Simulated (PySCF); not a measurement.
The aim was a calculation of HS₂, doublet, at a GFN2-xTB geometry with MP2/def2-SV(P) run with PySCF.

The PySCF input:
```python
from pyscf import gto, scf, mp

mol = gto.Mole()
mol.atom = '''
    S     0.91067831   -0.45184823   -0.02081956
    S    -0.80573747    0.48637639    0.01910795
    H    -1.67905351   -0.55245053    0.02738580
'''
mol.basis = 'def2-sv(p)'
mol.spin = 1
mol.verbose = 4
mol.build()

mf = scf.UHF(mol)
mf.max_cycle = 2
mf.kernel()

pt = mp.MP2(mf)
pt.kernel()
print('E(MP2) = %.10f' % pt.e_tot)
```

Output, abridged:

```
[INPUT]  3 H     -1.679053510000  -0.552450530000   0.027385800000 AA   -3.172951282390  -1.043980199071   0.051751661702 Bohr   0.0

nuclear repulsion = 78.7451638534672
number of shells = 18
number of NR pGTOs = 76
number of NR cGTOs = 38
basis = def2-sv(p)
ecp = {}

******** <class 'pyscf.scf.uhf.UHF'> ********
method = UHF
initial guess = minao
damping factor = 0
level_shift factor = 0
DIIS = <class 'pyscf.scf.diis.CDIIS'>
diis_start_cycle = 1
diis_space = 8
diis_damp = 0
SCF conv_tol = 1e-09
SCF conv_tol_grad = None
SCF max_cycles = 2
direct_scf = True
direct_scf_tol = 1e-13
number electrons alpha = 17  beta = 16
Set gradient conv threshold to 3.16228e-05
init E= -795.398744462205

cycle= 1 E= -795.320491261132  delta_E= 0.0783  |g|= 0.212  |ddm|= 1.39
cycle= 2 E= -795.354810637684  delta_E= -0.0343  |g|= 0.112  |ddm|= 0.39
SCF not converged.
SCF energy = -795.354810637684 after 2 cycles  <S^2> = 0.75441778  2S+1 = 2.0044129

******** <class 'pyscf.mp.ump2.UMP2'> ********
nocc = (np.int64(17), np.int64(16)), nmo = (38, 38)
Init E(MP2) = -0.258470791392331
cycle = 1  E_corr(MP2) = -0.258744658138495  dE = -0.000273866746  norm(t2) = 0.0164985
cycle = 2  E_corr(MP2) = -0.259094497446485  dE = -0.000349839308  norm(t2) = 0.00129284
cycle = 3  E_corr(MP2) = -0.259098588957713  dE = -4.09151123e-06  norm(t2) = 0.000118109
cycle = 4  E_corr(MP2) = -0.259100417505533  dE = -1.82854782e-06  norm(t2) = 1.2908e-05
cycle = 5  E_corr(MP2) = -0.259100429951455  dE = -1.24459223e-08  norm(t2) = 5.45976e-07
E(UMP2) = -795.613911067635  E_corr = -0.259100429951455
E(SCS-UMP2) = -795.607335621339  E_corr = -0.252524983655476
E_corr(same-spin) = -0.0673794603303123
E_corr(oppo-spin) = -0.191720969621143
E(MP2) = -795.6139110676
```

What went wrong, and how is it mended?

The correlated step ran on an unconverged SCF. The run doesn't converge: `SCF not converged.`. Mend: converge the SCF first.
```diff
 mf = scf.UHF(mol)
-mf.max_cycle = 2
 mf.kernel()
```
The mended run converges to -795.61657 Eh.
